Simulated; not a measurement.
Consider the formal exchange of groups at a B–C bond: `BC(C)F` + `C[AsH][SiH3]` → `B[SiH2][AsH]C` + `CCF`.

Calculated with an electronic-structure code (gas phase, PBE0-D4/def2-TZVP geometries, no zero-point term in ΔE). CCSD(T)/CBS is the MP2 limit (def2-TZVPP, def2-QZVPP) plus CCSD(T) − MP2 in def2-TZVPP, frozen cores. DFT in def2-TZVPP. For As outer-core shells are correlated without core-valence functions, which leaves a few kJ/mol of doubt a bond. Scalar relativity is left out up to krypton. One conformer a species, not always the lowest.

`BC(C)F`:

Cartesian coordinates in Å:
```
B -0.964 0.445 0.992
C 0.068 0.548 -0.167
C 0.669 -0.790 -0.573
F -0.446 1.168 -1.309
H -2.083 0.841 0.872
H -0.598 -0.036 2.024
H 0.887 1.195 0.194
H 1.390 -0.644 -1.379
H -0.103 -1.476 -0.928
H 1.179 -1.251 0.274
```

`C[AsH][SiH3]`:

```xyz
10

C    -0.334   -0.845    1.353
As    0.551   -1.148   -0.393
Si    0.482    1.102   -1.103
H    -0.604   -1.813    1.774
H    -1.223   -0.223    1.269
H     0.383   -0.365    2.019
H    -0.720   -1.486   -1.165
H     1.480    1.873   -0.315
H    -0.857    1.720   -0.896
H     0.841    1.186   -2.543
```

`B[SiH2][AsH]C`:

Z-matrix (Å, degrees):
```
Si
As 1 2.393
B 1 1.989 2 101.7
H 1 1.490 2 109.5 3 121.7
H 1 1.489 2 106.6 3 -120.4
C 2 1.980 1 96.6 3 -74.7
H 2 1.525 1 90.7 3 -170.7
H 3 1.196 1 121.1 2 86.0
H 3 1.196 1 120.9 2 -87.5
H 6 1.089 2 112.5 1 -42.9
H 6 1.090 2 108.2 1 -164.1
H 6 1.090 2 108.5 1 78.3
```

`CCF`:

Z-matrix (Å, degrees):
```
C
C 1 1.504
H 1 1.092 2 110.8
H 1 1.093 2 109.9 3 119.7
H 1 1.091 2 110.8 3 -120.6
F 2 1.386 1 110.1 3 60.3
H 2 1.094 1 111.6 3 179.4
H 2 1.094 1 111.6 3 -58.8
```

```tsv
level	ΔE (eV)
r2SCAN-D4	0.08
B2PLYP	0.12
```

Q: What does CCSD(T)/CBS give? (Estimate.)

A: The calculation gave: +0.09 eV. The listed levels differ from it by -0.01, 0.03 eV.

Largest T1 diagnostic among the species: 0.012.

In def2-TZVPP, CCSD(T) changes the Hartree–Fock value by −0.08 eV (the triples alone add −0.01 eV) and MP2 changes it by −0.05 eV.

CCSD(T)/CBS has its own doubt, a few kJ/mol and more with outer-core shells, so smaller differences from it don't rank the levels.

Wall times of runs on species here (8 to 12 atoms): PBE0-D4/def2-TZVPP single point (4 runs), 1.6 to 4.7 s each; r2SCAN-D4/def2-TZVPP single point (4 runs), 3 to 7 s each; MP2/def2-QZVPP single point (4 runs), 10 to 37 s each; PBE0-D4/def2-TZVP relaxation (4 runs), 9.5 to 45 s each; CCSD(T)/def2-TZVPP single point (4 runs), 9.5 s to 4.4 min each; PBE0-D4/def2-TZVP vibrational analysis (3 runs), 30 to 99 s each. They ran on 2 to 4 threads of Arm Neoverse V1 or Arm Neoverse V2 (where recorded). Some hosts were shared, and the program was a development build.
